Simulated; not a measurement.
Born–Oppenheimer molecular dynamics of ClF$_{4}$H$_{3}$Si (9 atoms, charge 0, multiplicity 1). It starts from a rough guess of a transition structure, not a stationary point.

Level of theory: UKS PBE-D4/STO-3G.

* ensemble: NVE (velocity Verlet)
* time step: 0.5 fs
* steps asked: 150
* starting velocities drawn for: 1000 K
* seed: 555593

Frames 0.5 fs apart, positions in Å.

Velocities at 0.0 fs (Å/ps):

```
Si -5.66 4.95 -1.52
Cl -1.08 -4.93 1.77
F 14.44 -0.67 -6.75
F -2.96 -0.14 10.63
H 38.35 7.46 -9.16
H 11.56 -0.98 36.85
F -7.91 0.15 -3.71
H 19.35 44.38 16.57
F 3.13 -0.15 -3.58
```

```xyz
9
Properties=species:S:1:pos:R:3 time_fs=0.0 energy_less_start_eV=0.000 T=1000
Si -1.076 -0.668 -0.114
Cl 0.645 -0.405 1.661
F -0.418 -1.608 -1.202
F -1.738 -1.832 0.770
H -2.092 0.332 -0.084
H 1.034 1.230 -0.755
F -0.018 0.744 -1.056
H 1.680 0.744 0.844
F 1.983 1.464 -0.064
9
Properties=species:S:1:pos:R:3 time_fs=0.5 energy_less_start_eV=-0.014 T=1016
Si -1.079 -0.665 -0.115
Cl 0.644 -0.408 1.662
F -0.411 -1.608 -1.205
F -1.739 -1.832 0.776
H -2.074 0.337 -0.089
H 1.038 1.228 -0.736
F -0.022 0.744 -1.058
H 1.689 0.767 0.850
F 1.985 1.464 -0.065
9
Properties=species:S:1:pos:R:3 time_fs=1.0 energy_less_start_eV=-0.032 T=1036
Si -1.081 -0.663 -0.116
Cl 0.644 -0.410 1.663
F -0.403 -1.609 -1.209
F -1.741 -1.833 0.781
H -2.058 0.343 -0.094
H 1.040 1.222 -0.716
F -0.026 0.744 -1.059
H 1.698 0.792 0.852
F 1.986 1.464 -0.067
9
Properties=species:S:1:pos:R:3 time_fs=1.5 energy_less_start_eV=-0.058 T=1065
Si -1.084 -0.660 -0.116
Cl 0.643 -0.412 1.663
F -0.396 -1.610 -1.213
F -1.743 -1.833 0.787
H -2.047 0.353 -0.100
H 1.036 1.214 -0.694
F -0.029 0.744 -1.061
H 1.706 0.819 0.850
F 1.988 1.463 -0.068
9
Properties=species:S:1:pos:R:3 time_fs=2.0 energy_less_start_eV=-0.094 T=1105
Si -1.085 -0.657 -0.117
Cl 0.643 -0.415 1.664
F -0.388 -1.610 -1.217
F -1.745 -1.833 0.792
H -2.039 0.365 -0.105
H 1.029 1.203 -0.673
F -0.033 0.745 -1.062
H 1.713 0.846 0.844
F 1.989 1.463 -0.069
9
Properties=species:S:1:pos:R:3 time_fs=2.5 energy_less_start_eV=-0.139 T=1154
Si -1.087 -0.653 -0.117
Cl 0.642 -0.417 1.665
F -0.381 -1.611 -1.222
F -1.746 -1.834 0.798
H -2.034 0.380 -0.111
H 1.016 1.188 -0.653
F -0.037 0.745 -1.064
H 1.719 0.873 0.836
F 1.990 1.462 -0.070
9
Properties=species:S:1:pos:R:3 time_fs=3.0 energy_less_start_eV=-0.187 T=1206
Si -1.089 -0.650 -0.118
Cl 0.642 -0.419 1.665
F -0.373 -1.612 -1.226
F -1.748 -1.835 0.804
H -2.034 0.397 -0.117
H 0.999 1.171 -0.635
F -0.040 0.745 -1.065
H 1.725 0.899 0.825
F 1.992 1.461 -0.070
9
Properties=species:S:1:pos:R:3 time_fs=3.5 energy_less_start_eV=-0.225 T=1248
Si -1.090 -0.647 -0.118
Cl 0.641 -0.421 1.666
F -0.366 -1.613 -1.230
F -1.750 -1.835 0.810
H -2.037 0.416 -0.123
H 0.976 1.151 -0.618
F -0.043 0.745 -1.066
H 1.729 0.925 0.814
F 1.993 1.460 -0.071
9
Properties=species:S:1:pos:R:3 time_fs=4.0 energy_less_start_eV=-0.245 T=1269
Si -1.090 -0.643 -0.118
Cl 0.641 -0.423 1.666
F -0.358 -1.615 -1.235
F -1.753 -1.836 0.816
H -2.043 0.437 -0.129
H 0.950 1.129 -0.604
F -0.047 0.745 -1.067
H 1.732 0.949 0.803
F 1.994 1.459 -0.071
9
Properties=species:S:1:pos:R:3 time_fs=4.5 energy_less_start_eV=-0.237 T=1260
Si -1.091 -0.640 -0.118
Cl 0.641 -0.425 1.666
F -0.351 -1.616 -1.240
F -1.755 -1.836 0.821
H -2.052 0.457 -0.136
H 0.921 1.106 -0.591
F -0.050 0.745 -1.068
H 1.735 0.970 0.793
F 1.996 1.459 -0.071
9
Properties=species:S:1:pos:R:3 time_fs=5.0 energy_less_start_eV=-0.198 T=1217
Si -1.091 -0.637 -0.119
Cl 0.640 -0.427 1.666
F -0.344 -1.617 -1.244
F -1.757 -1.837 0.827
H -2.062 0.478 -0.142
H 0.891 1.082 -0.581
F -0.053 0.745 -1.069
H 1.737 0.989 0.786
F 1.997 1.458 -0.072
9
Properties=species:S:1:pos:R:3 time_fs=5.5 energy_less_start_eV=-0.132 T=1144
Si -1.092 -0.633 -0.119
Cl 0.640 -0.428 1.667
F -0.336 -1.618 -1.249
F -1.759 -1.837 0.832
H -2.072 0.497 -0.148
H 0.860 1.057 -0.572
F -0.056 0.745 -1.069
H 1.738 1.005 0.783
F 1.998 1.457 -0.072
```

Of the whole run (75 fs, mean temperature of the second half 993 K): The conserved energy stayed within 0.42 meV per atom of its start (net change -0.04 meV per atom), so the integration is sound. A run of 0.075 ps of so small a system gives no equilibrium averages. The orbitals stay closed-shell, which can raise the energy where a bond breaks towards radicals; this wasn't checked here. Limits of this set-up: minimal basis.

Time of the run: 9.1 min on 1 thread of Arm Neoverse V1, on a shared host, peak memory 0.12 GiB.
